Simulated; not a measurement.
All-electron atom: Mc in [Rn] 5f14 6d10 7s2 7p3 (a chosen configuration; the ground configuration is not known). Method: non-relativistic Kohn-Sham, exchange-only PBE, spin-polarised, spherical densities, point nucleus; open shells are filled with parallel spins first (spin-orbit coupling, left out, can overturn this in heavy ions); relativity is left out, which matters for an element this heavy; computed with a radial shooting solver on a logarithmic mesh with Libxc functionals.

Normalised radial functions P(r) = r R(r), r in bohr:

r,6d up,7s down
0.0006063,0.0000,0.0121
0.0008349,0.0000,0.0162
0.001159,0.0000,0.0216
0.001596,0.0000,0.0283
0.002216,0.0001,0.0364
0.003076,0.0003,0.0452
0.004236,0.0008,0.0534
0.00588,0.0021,0.0586
0.008097,0.0050,0.0564
0.01124,0.0119,0.0411
0.0156,0.0269,0.0080
0.02149,0.0561,-0.0391
0.02983,0.1086,-0.0841
0.04108,0.1821,-0.0887
0.05703,0.2525,-0.0197
0.07917,0.2430,0.0932
0.109,0.0725,0.1220
0.1513,-0.2239,-0.0256
0.2084,-0.3502,-0.1744
0.2893,-0.0315,-0.0349
0.4016,0.4512,0.2284
0.5531,0.3863,0.0965
0.7678,-0.3158,-0.3001
1.057,-0.9071,-0.2746
1.468,-0.9080,0.2475
2.038,-0.5317,0.6719
2.806,-0.2055,0.6554
3.895,-0.0473,0.3819
5.364,-0.0061,0.1466
7.447,-0.0003,0.0324
10.34,0.0000,0.0036

6d up: eigenvalue -27.119 eV, 3 radial nodes at r = 0.119, 0.295, 0.674 bohr, <r> = 1.43 bohr, 90 % of the charge inside 2.09 bohr. 7s down: eigenvalue -8.117 eV, 6 radial nodes at r = 0.0166, 0.0605, 0.145, 0.301, 0.598, 1.28 bohr, <r> = 2.73 bohr, 90 % of the charge inside 3.99 bohr.

The run behind this took 0.54 s on one thread (processor not recorded).
